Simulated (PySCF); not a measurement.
The aim was a calculation of C$_{6}$H$_{12}$, charge +1, doublet, at a GFN2-xTB geometry (a state made from the parent by changing its charge; the spin is typed, not shown lowest) with PBE/3-21G in PySCF.

PySCF was given this input:
```python
from pyscf import gto, scf, dft

mol = gto.Mole()
mol.atom = '''
    C    -0.678424    1.145666   -0.715008
    C     0.727529    1.223038   -0.094879
    C     1.414268   -0.107424   -0.149767
    C     0.678424   -1.145666    0.715008
    C    -0.727529   -1.223038    0.094879
    C    -1.414268    0.107424    0.149767
    H    -0.624647    0.815151   -1.751393
    H    -1.177301    2.112129   -0.675333
    H     1.262332    1.961632   -0.708880
    H     0.676974    1.601444    0.927253
    H     1.511220   -0.461663   -1.177199
    H     2.420548   -0.043301    0.288204
    H     1.177301   -2.112129    0.675333
    H     0.624647   -0.815151    1.751393
    H    -1.262332   -1.961632    0.708880
    H    -0.676974   -1.601444   -0.927253
    H    -1.511220    0.461663    1.177199
    H    -2.420548    0.043301   -0.288204
'''
mol.basis = '3-21g'
mol.charge = 1
mol.spin = 1
mol.verbose = 4
mol.build()

mf = dft.UKS(mol)
mf.xc = 'pbe'
mf.kernel
print('E =', mf.e_tot)
```

Output, abridged:

```
PySCF version 2.14.0

[INPUT] verbose = 4
[INPUT] num. atoms = 18
[INPUT] num. electrons = 47
[INPUT] charge = 1
[INPUT] spin (= nelec alpha-beta = 2S) = 1
[INPUT] symmetry False subgroup None
[INPUT] Mole.unit = angstrom
[INPUT] Symbol           X                Y                Z      unit          X                Y                Z       unit  Magmom
[INPUT]  1 C     -0.678424000000   1.145666000000  -0.715008000000 AA   -1.282035556332   2.164994970226  -1.351169296873 Bohr   0.0
[INPUT]  2 C      0.727529000000   1.223038000000  -0.094879000000 AA    1.374830557679   2.311206859936  -0.179295324973 Bohr   0.0
[INPUT]  3 C      1.414268000000  -0.107424000000  -0.149767000000 AA    2.672579186736  -0.203001939205  -0.283018612498 Bohr   0.0
[INPUT]  4 C      0.678424000000  -1.145666000000   0.715008000000 AA    1.282035556332  -2.164994970226   1.351169296873 Bohr   0.0
[INPUT]  5 C     -0.727529000000  -1.223038000000   0.094879000000 AA   -1.374830557679  -2.311206859936   0.179295324973 Bohr   0.0
[INPUT]  6 C     -1.414268000000   0.107424000000   0.149767000000 AA   -2.672579186736   0.203001939205   0.283018612498 Bohr   0.0
[INPUT]  7 H     -0.624647000000   0.815151000000  -1.751393000000 AA   -1.180411754531   1.540412140165  -3.309653106480 Bohr   0.0
[INPUT]  8 H     -1.177301000000   2.112129000000  -0.675333000000 AA   -2.224776456177   3.991345349751  -1.276194412881 Bohr   0.0
[INPUT]  9 H      1.262332000000   1.961632000000  -0.708880000000 AA    2.385461758274   3.706947237183  -1.339589055182 Bohr   0.0
[INPUT] 10 H      0.676974000000   1.601444000000   0.927253000000 AA    1.279295453451   3.026290563828   1.752254218181 Bohr   0.0
[INPUT] 11 H      1.511220000000  -0.461663000000  -1.177199000000 AA    2.855791913965  -0.872416631845  -2.224583704112 Bohr   0.0
[INPUT] 12 H      2.420548000000  -0.043301000000   0.288204000000 AA    4.574172791364  -0.081827030920   0.544626628004 Bohr   0.0
[INPUT] 13 H      1.177301000000  -2.112129000000   0.675333000000 AA    2.224776456177  -3.991345349751   1.276194412881 Bohr   0.0
[INPUT] 14 H      0.624647000000  -0.815151000000   1.751393000000 AA    1.180411754531  -1.540412140165   3.309653106480 Bohr   0.0
[INPUT] 15 H     -1.262332000000  -1.961632000000   0.708880000000 AA   -2.385461758274  -3.706947237183   1.339589055182 Bohr   0.0
[INPUT] 16 H     -0.676974000000  -1.601444000000  -0.927253000000 AA   -1.279295453451  -3.026290563828  -1.752254218181 Bohr   0.0
[INPUT] 17 H     -1.511220000000   0.461663000000   1.177199000000 AA   -2.855791913965   0.872416631845   2.224583704112 Bohr   0.0
[INPUT] 18 H     -2.420548000000   0.043301000000  -0.288204000000 AA   -4.574172791364   0.081827030920  -0.544626628004 Bohr   0.0

nuclear repulsion = 258.533340810613
number of shells = 54
number of NR pGTOs = 126
number of NR cGTOs = 78
basis = 3-21g
ecp = {}
E = 0
```

Q: Diagnose this run.

A: mf.kernel was named but not called. No SCF is run; the script ends without an error and prints an energy of 0. Mend: mf.kernel().
```diff
 mf.xc = 'pbe'
-mf.kernel
-print('E =', mf.e_tot)
+mf.kernel()
```
The mended run converges to -233.92275 Eh.
